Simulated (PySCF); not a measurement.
# Ionisation energy along the 13-electron series

Calculated with PySCF 2.14 and a two-component X2C-1e Hamiltonian (Gaussian nucleus, no Breit or QED terms), each ion in its own even-tempered basis scaled to its charge; GMP2 freezes 1s2 and drops the highest virtual spinors. Values in eV. NIST values: (m) measured, (s) semi-empirical, (t) theoretical.

| ion | configuration | GHF (spin-free) | GMP2 (spin-free) | GHF (screened spin-orbit) | GMP2 (screened spin-orbit) | NIST |
| --- | --- | --- | --- | --- | --- | --- |
| Fr⁷⁴⁺ | [Ne] 3s2 3p1 | 9496.6 | 9497.3 | 10082.7 | 10082.6 | 10070 ± 90 (t) |
| Ra⁷⁵⁺ | [Ne] 3s2 3p1 | 9756.6 | 9757.4 | 10378.0 | 10377.9 | 10360 ± 100 (t) |
| Ac⁷⁶⁺ | [Ne] 3s2 3p1 | 10020.6 | 10021.3 | 10679.2 | 10679.0 | 10660 ± 110 (t) |

Between Z = 87 and Z = 89 the GMP2 (screened spin-orbit) value grows as Z to the power 2.53.
